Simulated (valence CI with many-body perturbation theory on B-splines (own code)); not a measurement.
## Ds¹⁰⁴⁺: electric-dipole lines

Calculated by configuration interaction combined with many-body perturbation theory (CI+MBPT): four valence electrons over a frozen Dirac-Fock core [He], a basis of 11 s, 11 p, 9 d, 7 f, 5 g, 2 h, 1 i functions for each j, with the one-electron correlation potential Σ1 (screened to all orders), the two-electron term Σ2, the three-electron term Σ3, Breit, model QED; selected single and double excitations, second order for the rest (own B-spline code, finite nucleus).

No measured spectrum was set against this ion. As an estimate, large intervals hold to a few tenths of a per cent, small ones and those within an open d or f shell to about a per cent. Among the levels kept, up to 260 cm⁻¹ of a level comes from second order outside the variational space, and about a tenth of that is noise between levels of different J, which matters for small intervals.

Lines 1 to 50 of 207 in falling wavelength, among levels below 37853 eV, chosen from the strongest by gf and those to the six lowest levels. Wavelengths and rates use the calculated energies. Electric multipoles are in the length gauge, E1 and E2 with the static RPA response of the core. Weak lines are less certain than strong ones. Lines between different terms over intervals too small for the method are left out, as are lines whose strength nearly cancels. The highest levels of a list are the least certain.

Levels are named by their leading jj configuration (3d3/2^4 stands for four electrons in 3d with j = 3/2), which in mixed levels can hold well under half, so a name can repeat and another be missing. Letters in brackets count levels of one name in rising energy.

```
λ vac (Å)                       Upper                       Lower   A (s⁻¹)  log gf  Branch %
    155.9      (2s 2p1/2^2 3p1/2) J=1         (2s 2p1/2^2 3s) J=0  4.61e+08   -2.30       0.0
    132.6      (2s 2p1/2^2 3d3/2) J=1      (2s 2p1/2^2 3p3/2) J=1  3.83e+08   -2.52       0.0
    131.0      (2s 2p1/2^2 3d3/2) J=2      (2s 2p1/2^2 3p3/2) J=1  4.13e+07   -3.27       0.0
    120.7      (2s^2 2p1/2 3d3/2) J=2      (2s^2 2p1/2 3p3/2) J=1  6.04e+07   -3.18       0.0
    116.7      (2s^2 2p1/2 3d3/2) J=2      (2s^2 2p1/2 3p3/2) J=2  5.79e+08   -2.23       0.0
    114.8      (2s^2 2p1/2 3d5/2) J=2      (2s 2p1/2^2 3d3/2) J=2  2.50e+06   -4.61       0.0
    113.6      (2s^2 2p1/2 3d5/2) J=2      (2s 2p1/2^2 3d3/2) J=1  1.03e+06   -5.00       0.0
    112.9      (2s 2p1/2^2 3d3/2) J=1      (2s 2p1/2^2 3p3/2) J=2  1.18e+08   -3.17       0.0
    111.7      (2s 2p1/2^2 3d3/2) J=2      (2s 2p1/2^2 3p3/2) J=2  7.01e+08   -2.18       0.0
    95.60      (2s^2 2p1/2 3d3/2) J=1      (2s^2 2p1/2 3p3/2) J=1  9.64e+08   -2.40       0.0
    93.07      (2s^2 2p1/2 3d3/2) J=1      (2s^2 2p1/2 3p3/2) J=2  1.67e+08   -3.19       0.0
    86.84      (2s^2 2p1/2 3p1/2) J=1         (2s^2 2p1/2 3s) J=1  5.76e+09   -1.71       0.0
    85.85      (2s^2 2p1/2 3p1/2) J=1         (2s^2 2p1/2 3s) J=0  3.01e+09   -2.00       0.0
    74.62      (2s 2p1/2^2 3p1/2) J=1         (2s 2p1/2^2 3s) J=1  9.88e+09   -1.61       0.0
    70.96      (2s 2p1/2^2 3p1/2) J=0         (2s 2p1/2^2 3s) J=1  1.68e+10   -1.90       0.0
    47.77      (2s^2 2p1/2 3p1/2) J=0         (2s^2 2p1/2 3s) J=1  6.02e+10   -1.69       0.1
    30.79  (2s 2p1/2 2p3/2^2) J=2 [a]          (2s^2 2p3/2^2) J=2  4.32e+09   -2.51       0.0
    29.07      (2s 2p1/2^2 3p1/2) J=1      (2s^2 2p1/2 3p1/2) J=0  1.54e+10   -2.23       0.0
    28.19      (2s 2p1/2 2p3/2^2) J=3          (2s^2 2p3/2^2) J=2  1.81e+10   -1.82       0.0
    26.00         (2p1/2 2p3/2^3) J=1            (2s 2p3/2^3) J=1  7.30e+09   -2.65       0.0
    25.49         (2p1/2 2p3/2^3) J=2            (2s 2p3/2^3) J=1  2.32e+10   -1.95       0.0
    24.78      (2s 2p1/2^2 3d3/2) J=1      (2s^2 2p1/2 3d3/2) J=1  5.38e+09   -2.83       0.0
    24.73      (2s 2p1/2^2 3d3/2) J=2      (2s^2 2p1/2 3d3/2) J=1  2.48e+10   -1.94       0.0
    24.28      (2s 2p1/2^2 3d5/2) J=3      (2s^2 2p1/2 3d5/2) J=2  4.70e+10   -1.54       0.0
    24.28      (2s 2p1/2^2 3d5/2) J=3      (2s^2 2p1/2 3d5/2) J=3  2.26e+10   -1.86       0.0
    24.23  (2s 2p1/2 2p3/2^2) J=1 [a]          (2s^2 2p3/2^2) J=0  1.38e+09   -3.44       0.0
    24.01  (2s 2p1/2 2p3/2^2) J=1 [b]          (2s^2 2p3/2^2) J=0  2.77e+10   -2.14       0.0
    23.85         (2s 2p1/2^2 3s) J=1         (2s^2 2p1/2 3s) J=1  3.33e+10   -2.07       0.0
    23.84      (2s 2p1/2^2 3p3/2) J=2      (2s^2 2p1/2 3p3/2) J=1  1.54e+10   -2.18       0.0
    23.77         (2s 2p1/2^2 3s) J=1         (2s^2 2p1/2 3s) J=0  9.07e+09   -2.64       0.0
    23.68      (2s 2p1/2^2 3p3/2) J=2      (2s^2 2p1/2 3p3/2) J=2  2.23e+10   -2.03       0.0
    23.52      (2s 2p1/2^2 3d3/2) J=1      (2s^2 2p1/2 3d3/2) J=2  4.99e+10   -1.91       0.0
    23.46      (2s 2p1/2^2 3d3/2) J=2      (2s^2 2p1/2 3d3/2) J=2  2.71e+10   -1.95       0.0
    23.19      (2s 2p1/2^2 3d5/2) J=2      (2s^2 2p1/2 3d5/2) J=2  8.89e+09   -2.45       0.0
    23.18      (2s 2p1/2^2 3d5/2) J=2      (2s^2 2p1/2 3d5/2) J=3  5.04e+10   -1.69       0.0
    23.11      (2s 2p1/2^2 3p3/2) J=1      (2s^2 2p1/2 3p3/2) J=1  1.03e+10   -2.61       0.0
    22.96      (2s 2p1/2^2 3p3/2) J=1      (2s^2 2p1/2 3p3/2) J=2  5.10e+10   -1.92       0.0
    22.94      (2s 2p1/2^2 2p3/2) J=2      (2s^2 2p1/2 2p3/2) J=2  3.03e+10   -1.92      27.7
    22.82      (2s 2p1/2^2 3p1/2) J=1      (2s^2 2p1/2 3p1/2) J=1  3.82e+10   -2.05       0.0
    22.54      (2s 2p1/2^2 2p3/2) J=2      (2s^2 2p1/2 2p3/2) J=1  3.30e+10   -1.90      30.1
    22.46      (2s 2p1/2^2 3p1/2) J=0      (2s^2 2p1/2 3p1/2) J=1  9.57e+10   -2.14       0.2
    21.50       (2p1/2^2 2p3/2^2) J=2  (2s 2p1/2 2p3/2^2) J=1 [b]  2.02e+09   -3.16       0.0
    21.32       (2p1/2^2 2p3/2^2) J=2  (2s 2p1/2 2p3/2^2) J=1 [a]  3.57e+10   -1.91       0.0
    21.21       (2p1/2^2 2p3/2^2) J=2  (2s 2p1/2 2p3/2^2) J=2 [b]  4.25e+10   -1.84       0.0
    20.44         (2s 2p1/2^2 3s) J=0         (2s^2 2p1/2 3s) J=1  3.71e+10   -2.63       0.0
    19.81  (2s 2p1/2 2p3/2^2) J=2 [b]          (2s^2 2p3/2^2) J=2  3.53e+10   -1.98       0.0
    19.71  (2s 2p1/2 2p3/2^2) J=1 [a]          (2s^2 2p3/2^2) J=2  4.90e+10   -2.07       0.0
    19.57  (2s 2p1/2 2p3/2^2) J=1 [b]          (2s^2 2p3/2^2) J=2  2.90e+09   -3.30       0.0
    19.43         (2p1/2 2p3/2^3) J=1            (2s 2p3/2^3) J=2  8.57e+10   -1.84       0.0
    19.15         (2p1/2 2p3/2^3) J=2            (2s 2p3/2^3) J=2  5.55e+10   -1.82       0.0
```

Time and hardware: the run behind this took 3.1 min on one thread of Arm Neoverse V1. The host was shared with other jobs.
